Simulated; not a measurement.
Reactions of `CC(C)[Si]O`.

Program: an electronic-structure code. Geometries: PBE0-D4/def2-TZVP. ΔE: electronic, gas phase. CCSD(T)/CBS is the MP2 limit (def2-TZVPP, def2-QZVPP) plus CCSD(T) − MP2 in def2-TZVPP, frozen cores. This one scheme is used for every species, atoms too. DFT in def2-TZVPP. No spin–orbit coupling; open shells (•) take unrestricted orbitals. Spin–orbit coupling would lower the free atoms: a little for C, O, Si. For Br outer-core shells are correlated without core-valence functions, so the limit isn't a true one: a few kJ/mol of doubt a bond, and 10 to 20 or more in all where bonds break to atoms. Scalar relativity is left out up to krypton. One conformer a species, not always the lowest.

```csv
reaction,CCSD(T)/CBS(def2) (kJ/mol)
`CC(C)[Si]O` + HCl → `CC(C)[Si]Cl` + H₂O,-6
`CC(C)[Si]O` + H₂ → `CC[Si]O` + CH₄,-73
`CC(C)[Si]O` + CH₃OH → `CO[Si]O` + `CCC`,-174
`CC(C)[Si]O` → `O[SiH]` + `C=CC`,129
`CC(C)[Si]O` → 3 C• + 8 H• + O• + Si•,?
`CC(C)[Si]O` + `BN[SiH3]` → `BN(C)[SiH3]` + `CC[Si]O`,28
`CC(C)[Si]O` + `CC(=O)Br` → `O[Si]Br` + `CC(=O)C(C)C`,?
`CC(C)[Si]O` → `C=CCO[SiH3]`,37
`CC(C)[Si]O` + HBr → `O[Si]Br` + `CCC`,-167
`CC(C)[Si]O` + `CCS` → `CCSC(C)C` + `O[SiH]`,?
```

Task: Fill in the missing values. (Best estimate.)

Result: Computed: `CC(C)[Si]O` → 3 C• + 8 H• + O• + Si•: +5007.6 kJ/mol; `CC(C)[Si]O` + `CC(=O)Br` → `O[Si]Br` + `CC(=O)C(C)C`: -163.2 kJ/mol; `CC(C)[Si]O` + `CCS` → `CCSC(C)C` + `O[SiH]`: +29.8 kJ/mol.

Largest T1 diagnostic: 0.016, for `O[SiH]`.

Wall-clock times of runs on species here (2 to 18 atoms): PBE0-D4/def2-TZVPP single point (21 runs), 0.05 to 10 s each on 2 to 4 threads, plus one NVIDIA H100 GPU for 2 of the runs; PBE0-D4/def2-TZVP vibrational analysis (19 runs), 0.15 s to 3.8 min each on 2 to 4 threads. They ran on various AMD EPYC, Arm Neoverse and Intel Xeon processors (where recorded). Some hosts and some GPUs were shared with other jobs. The program was a development build.
